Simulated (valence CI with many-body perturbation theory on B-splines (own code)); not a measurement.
## Level structure of Pa XXIX

Level of theory: relativistic CI+MBPT: three valence electrons over a frozen Dirac-Fock core [Kr] 4d10 4f14, radial functions for each j: 11 s, 11 p, 10 d, 8 f, 5 g, 2 h, with the one-electron correlation potential Σ1, the two-electron term Σ2, the three-electron term Σ3, Breit, model QED; selected CI, second order for the rest, scaled by the run's own slope (own B-spline code, finite nucleus).

The last digits are not significant, and no measured levels were compared; by estimate large intervals hold to a few tenths of a per cent, small ones and those within an open d or f shell to about a per cent. The list stops below the first excitations out of the core.

Levels 1 to 7 of 7, with energies above the lowest level, (5s^2 5p1/2) J=1/2. "Leading %" is the weight of the configuration and term that name the level; weights of strongly mixed levels are sums over their largest components and can fall short. In the jj column 3d3/2^4 stands for four electrons in 3d with j = 3/2. Lifetimes count E1, E2, E3, M1 and M2 decay at the calculated energies, and are blank where another channel may lead or the interval is too uncertain; long ones can be off by a factor of two.

| No. | Configuration | Term | J | E (cm⁻¹) | Leading % | g | Lifetime | Leading jj |
| --- | --- | --- | --- | --- | --- | --- | --- | --- |
| 1 | 5s²5p | ²P° | 1/2 | 0 | 100 | 0.662 |  | 5s^2 5p1/2 (100 %) |
| 2 | 5s5p² | ⁴P | 1/2 | 521760 | 56 | 2.168 | 44.9 ps | 5s 5p1/2^2 (98 %) |
| 3 | 5s²5p | ²P° | 3/2 | 529770 | 99 | 1.332 | 672 ns | 5s^2 5p3/2 (99 %) |
| 4 | 5s5p² | ⁴P | 3/2 | 988170 | 90 | 1.654 | 233 ps | 5s 5p1/2 5p3/2 (99 %) |
| 5 | 5s5p² | ²D | 5/2 | 1029100 | 59 | 1.358 | 97.7 ps | 5s 5p1/2 5p3/2 (98 %) |
| 6 | 5s5p² | ²D | 3/2 | 1082800 | 63 | 0.992 | 3.54 ps | 5s 5p1/2 5p3/2 (97 %) |
| 7 | 5s5p² | ²P | 1/2 | 1090200 | 70 | 1.247 | 2.08 ps | 5s 5p1/2 5p3/2 (98 %) |

The ionisation energy to 5s² ¹S0 of the next ion comes out as 902.77 eV (NIST: 920 ± 50 eV (theoretical)). All 7 levels together are meant to be complete up to 1220600 cm⁻¹.

Time and hardware: a run of the calculation behind this took 96 s on one thread of Arm Neoverse V2. The host was shared, so the time is rough.
